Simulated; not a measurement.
Harmonic vibrations of Ag(CO)(CN) (AgC2NO) by finite differences.

```yaml
crystal:
  periodic: [false, false, false]
  atoms:
    - {symbol: Ag, position_ang: [-0.001316, 0.003274, 0.003148]}
    - {symbol: C, position_ang: [0.111104, 0.037104, 2.035750]}
    - {symbol: O, position_ang: [0.174326, 0.053333, 3.158357]}
    - {symbol: C, position_ang: [-0.110815, -0.035265, -2.017578]}
    - {symbol: N, position_ang: [-0.173300, -0.058447, -3.179677]}
basis:
  gaussian: {orbitals: def2-SVP}
hamiltonian: {xc: pbe0, dispersion: d4}
scf: {omitted_lower_state_checks: [starts]}
phonons: {temperatures: {t_min: 298.15, t_max: 900, t_step: 200}}
```

```sh
$ dft run in.yaml --threads 2 --pin off --events-out ev --progress --plain --max-ram 4352MiB
```

It prints (some lines left out):

```
Functional definition: PBE0
mean field -9598.32301664 eV, -352.7318648844 hartree, gradient 7.2e-5 eV, S^2 0.000000; 0 other end points of the search recorded, 0 dependent functions left out
mean field -9598.32301154 eV, -352.7318646972 hartree, gradient 2.7e-6 eV, S^2 0.000000; 0 other end points of the search recorded, 0 dependent functions left out
mean field -9598.32300382 eV, -352.7318644134 hartree, gradient 2.8e-6 eV, S^2 0.000000; 0 other end points of the search recorded, 0 dependent functions left out
mean field -9598.32300429 eV, -352.7318644306 hartree, gradient 2.7e-6 eV, S^2 0.000000; 0 other end points of the search recorded, 0 dependent functions left out
mean field -9598.32301138 eV, -352.7318646912 hartree, gradient 2.6e-6 eV, S^2 0.000000; 0 other end points of the search recorded, 0 dependent functions left out
mean field -9598.32298621 eV, -352.7318637663 hartree, gradient 1.5e-6 eV, S^2 0.000000; 0 other end points of the search recorded, 0 dependent functions left out
mean field -9598.32291475 eV, -352.7318611402 hartree, gradient 1.1e-6 eV, S^2 0.000000; 0 other end points of the search recorded, 0 dependent functions left out
mean field -9598.32300456 eV, -352.7318644406 hartree, gradient 2.4e-6 eV, S^2 0.000000; 0 other end points of the search recorded, 0 dependent functions left out
mean field -9598.32300541 eV, -352.7318644719 hartree, gradient 2.4e-6 eV, S^2 0.000000; 0 other end points of the search recorded, 0 dependent functions left out
mean field -9598.32300451 eV, -352.7318644388 hartree, gradient 2.4e-6 eV, S^2 0.000000; 0 other end points of the search recorded, 0 dependent functions left out
mean field -9598.32300794 eV, -352.7318645647 hartree, gradient 2.2e-6 eV, S^2 0.000000; 0 other end points of the search recorded, 0 dependent functions left out
mean field -9598.32256481 eV, -352.7318482801 hartree, gradient 3.0e-6 eV, S^2 0.000000; 0 other end points of the search recorded, 0 dependent functions left out
mean field -9598.32260985 eV, -352.7318499352 hartree, gradient 2.4e-6 eV, S^2 0.000000; 0 other end points of the search recorded, 0 dependent functions left out
mean field -9598.32301055 eV, -352.7318646609 hartree, gradient 1.3e-6 eV, S^2 0.000000; 0 other end points of the search recorded, 0 dependent functions left out
mean field -9598.32301437 eV, -352.7318648011 hartree, gradient 2.7e-6 eV, S^2 0.000000; 0 other end points of the search recorded, 0 dependent functions left out
mean field -9598.32301649 eV, -352.7318648788 hartree, gradient 3.3e-6 eV, S^2 0.000000; 0 other end points of the search recorded, 0 dependent functions left out
mean field -9598.32301087 eV, -352.7318646725 hartree, gradient 2.6e-6 eV, S^2 0.000000; 0 other end points of the search recorded, 0 dependent functions left out
mean field -9598.32259670 eV, -352.7318494519 hartree, gradient 2.2e-6 eV, S^2 0.000000; 0 other end points of the search recorded, 0 dependent functions left out
mean field -9598.32260950 eV, -352.7318499224 hartree, gradient 2.3e-6 eV, S^2 0.000000; 0 other end points of the search recorded, 0 dependent functions left out
mean field -9598.32300808 eV, -352.7318645698 hartree, gradient 2.9e-6 eV, S^2 0.000000; 0 other end points of the search recorded, 0 dependent functions left out
mean field -9598.32300719 eV, -352.7318645371 hartree, gradient 2.9e-6 eV, S^2 0.000000; 0 other end points of the search recorded, 0 dependent functions left out
mean field -9598.32301052 eV, -352.7318646596 hartree, gradient 2.6e-6 eV, S^2 0.000000; 0 other end points of the search recorded, 0 dependent functions left out
mean field -9598.32300683 eV, -352.7318645239 hartree, gradient 2.7e-6 eV, S^2 0.000000; 0 other end points of the search recorded, 0 dependent functions left out
mean field -9598.32261481 eV, -352.7318501177 hartree, gradient 2.5e-6 eV, S^2 0.000000; 0 other end points of the search recorded, 0 dependent functions left out
mean field -9598.32257003 eV, -352.7318484718 hartree, gradient 2.0e-6 eV, S^2 0.000000; 0 other end points of the search recorded, 0 dependent functions left out
mean field -9598.32301126 eV, -352.7318646869 hartree, gradient 2.4e-6 eV, S^2 0.000000; 0 other end points of the search recorded, 0 dependent functions left out
mean field -9598.32301521 eV, -352.7318648319 hartree, gradient 2.2e-6 eV, S^2 0.000000; 0 other end points of the search recorded, 0 dependent functions left out
mean field -9598.32301479 eV, -352.7318648164 hartree, gradient 2.3e-6 eV, S^2 0.000000; 0 other end points of the search recorded, 0 dependent functions left out
mean field -9598.32301358 eV, -352.7318647721 hartree, gradient 1.9e-6 eV, S^2 0.000000; 0 other end points of the search recorded, 0 dependent functions left out
mean field -9598.32260533 eV, -352.7318497693 hartree, gradient 3.3e-6 eV, S^2 0.000000; 0 other end points of the search recorded, 0 dependent functions left out
mean field -9598.32266379 eV, -352.7318519174 hartree, gradient 2.1e-6 eV, S^2 0.000000; 0 other end points of the search recorded, 0 dependent functions left out
Total energy: -9598.41621446 eV, -352.7352898411 hartree
Atom 0 at    -0.001316     0.003274     0.003148 Å, force     0.001503    -0.001455     0.013364 eV/Å
Atom 1 at     0.111104     0.037104     2.035750 Å, force    -0.000552    -0.000805    -0.014682 eV/Å
Atom 2 at     0.174326     0.053333     3.158357 Å, force    -0.001037     0.001042    -0.008824 eV/Å
Atom 3 at    -0.110815    -0.035265    -2.017578 Å, force     0.000545     0.000861     0.014628 eV/Å
Atom 4 at    -0.173300    -0.058447    -3.179677 Å, force    -0.000460     0.000357    -0.004486 eV/Å
Dipole moment:     0.090358     0.031405     1.664641 e Å
Vibrations: 57.94 57.94 236.19 236.19 311.14 330.51 330.52 423.87 2301.07 2307.47 cm⁻¹, zero-point energy 0.408704 eV
Checks for a lower state left out: starts
```

Hardware: 2 threads of AMD EPYC 9R45 on a shared host. Wall time 21 s.

In the def2 sets Ag takes a core potential; there is no spin–orbit coupling.
